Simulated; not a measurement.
C8H17CuOS⁻, that is Cu(THT)(OtBu) with one electron more, relaxed as a doublet with UKS PBE-D4/def2-SVP, starting from the PBE-D4/def2-SVP geometry of the neutral singlet. Force threshold 0.03 eV/Å.

The highest occupied level of the relaxed charge -1 doublet lies above zero (up to 0.67 eV). By energy differences its removal costs 0.80 eV (each at its own geometry, to the charge 0 singlet, at PBE0-D4/def2-TZVP). The relaxation made no stability test and no search for a lower SCF solution. No other spin state of charge -1 was run.

Start:

```xyz
28

Cu    0.235    0.230    0.149
S     0.173    1.451    1.932
C    -0.943    0.451    3.071
C    -2.299    1.169    3.106
C    -2.483    1.901    1.770
C    -1.184    2.663    1.529
H    -0.452    0.391    4.061
H    -1.004   -0.566    2.640
H    -3.116    0.445    3.302
H    -2.310    1.907    3.935
H    -2.641    1.172    0.946
H    -3.355    2.587    1.788
H    -1.033    2.999    0.486
H    -1.075    3.530    2.212
O     0.097   -0.786   -1.327
C     1.219   -1.295   -2.001
C     2.014   -2.245   -1.079
C     0.693   -2.077   -3.223
C     2.136   -0.147   -2.475
H     2.878   -2.722   -1.588
H     2.396   -1.677   -0.203
H     1.342   -3.041   -0.699
H     0.016   -2.886   -2.882
H     1.512   -2.526   -3.821
H     0.107   -1.399   -3.874
H     2.518    0.411   -1.592
H     1.553    0.562   -3.097
H     3.007   -0.503   -3.065
```

Task: Estimate the energy that the relaxation releases and the steps that it takes.

Result: 2.15 eV, in 51 steps; 2.8 min on 2 threads of AMD EPYC 7R13 on a shared host and a share (18 GiB) of an NVIDIA H100 80GB HBM3. The force fell under the threshold at step 12, but the optimiser went on and released 0.811 eV more. No frequencies were taken in this run, so the end may be a saddle point.

Task: Does the start keep its bonding?

Result: Bonds lost: S2–C3 (atoms count from 1). Bonds formed: Cu1–C3 (atoms count from 1).

Task: Predict the relaxed structure.

Result: 
Cartesian coordinates in Å:
```
Cu -0.9437 0.1398 -0.2927
S -0.7677 2.3920 -0.3236
C -2.0012 -0.1506 1.3686
C -1.6484 0.7068 2.5742
C -1.7374 2.2258 2.3562
C -0.6474 2.8199 1.4557
H -1.8738 -1.2344 1.5962
H -3.0617 0.0127 1.0655
H -2.3062 0.4609 3.4511
H -0.6144 0.4677 2.9213
H -2.7325 2.4818 1.9257
H -1.6811 2.7339 3.3500
H -0.6882 3.9309 1.5220
H 0.3510 2.5212 1.8522
O -0.3220 -1.1077 -1.5764
C 1.0411 -1.3237 -1.7210
C 1.7266 -1.5098 -0.3425
C 1.2495 -2.6045 -2.5663
C 1.6889 -0.1149 -2.4422
H 2.8139 -1.7398 -0.4175
H 1.6021 -0.5806 0.2545
H 1.2247 -2.3329 0.2079
H 0.7772 -3.4668 -2.0507
H 2.3219 -2.8401 -2.7475
H 0.7413 -2.4815 -3.5452
H 1.4925 0.8040 -1.8495
H 1.2083 0.0198 -3.4338
H 2.7865 -0.2296 -2.5924
```
Bond lengths: 6 × C–C 1.52 to 1.55 Å; 1 × C–Cu 1.99 Å; 1 × Cu–O 1.89 Å; 1 × C–O 1.39 Å; 1 × Cu–S 2.26 Å; 1 × C–S 1.83 Å; 17 × C–H 1.11 to 1.12 Å.
